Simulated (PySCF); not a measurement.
The same groups moved round the core (silole formyl+trifluoromethyl). Gas-phase values, no solvent. One relaxed conformer stands for each flexible species; it need not be the lowest. Strings in code marks are SMILES.

All values below come from B3LYP-D3(BJ)/def2-TZVP // B3LYP-D3(BJ)/def2-SVP run with PySCF 2.14.0. B3LYP has the VWN-RPA correlation part, as in Gaussian. Delta-SCF ions had no search for a lower state. Excitations are Tamm–Dancoff values on a coarser integration grid. The basis has no diffuse functions, so Rydberg states are missing or too high.

```
species                                                  S1–T1 gap (TDA) (eV)  vertical ionisation energy (Delta-SCF) (eV)   HOMO (eV)   LUMO (eV)  S1 excitation (TDA) (eV)
-------------------------------------------------------  --------------------  -------------------------------------------  ----------  ----------  ------------------------
`O=CC1=C(C(F)(F)F)[SiH2]C=C1` (O–C–C–C torsion 180°)                     0.75                                   (withheld)       -7.54       -3.30                      3.10
`C1=C([SiH2]C=C1C(F)(F)F)C=O` (O–C–C–Si torsion 0°)                (withheld)                                   (withheld)       -7.52       -3.18                      3.14
`FC(C1C(C=O)=C[SiH2]C=1)(F)F` (O–C–C–C torsion 0°)                       0.76                                         9.50  (withheld)       -3.12                (withheld)
`[Si@@H]1(C(F)(F)F)C=C(C=O)C=C1` (O–C–C–C torsion 180°)                  0.83                                         9.49       -7.48       -3.10                      3.26
`O=C[Si@@H]1C=CC(C(F)(F)F)=C1` (O–C–Si–C torsion 129°)                   0.69                                         9.17  (withheld)       -2.61                      3.24
`C1([Si@H](C=O)C=CC=1)C(F)(F)F` (O–C–Si–C torsion 113°)                  0.69                                         9.14       -7.03  (withheld)                      3.23
```

Complete the blanks.


- `O=CC1=C(C(F)(F)F)[SiH2]C=C1` (O–C–C–C torsion 180°), vertical ionisation energy (Delta-SCF) (eV): 9.53
- `C1=C([SiH2]C=C1C(F)(F)F)C=O` (O–C–C–Si torsion 0°), S1–T1 gap (TDA) (eV): 0.67
- `C1=C([SiH2]C=C1C(F)(F)F)C=O` (O–C–C–Si torsion 0°), vertical ionisation energy (Delta-SCF) (eV): 9.53
- `FC(C1C(C=O)=C[SiH2]C=1)(F)F` (O–C–C–C torsion 0°), HOMO (eV): -7.51
- `FC(C1C(C=O)=C[SiH2]C=1)(F)F` (O–C–C–C torsion 0°), S1 excitation (TDA) (eV): 3.16
- `O=C[Si@@H]1C=CC(C(F)(F)F)=C1` (O–C–Si–C torsion 129°), HOMO (eV): -7.04
- `C1([Si@H](C=O)C=CC=1)C(F)(F)F` (O–C–Si–C torsion 113°), LUMO (eV): -2.72
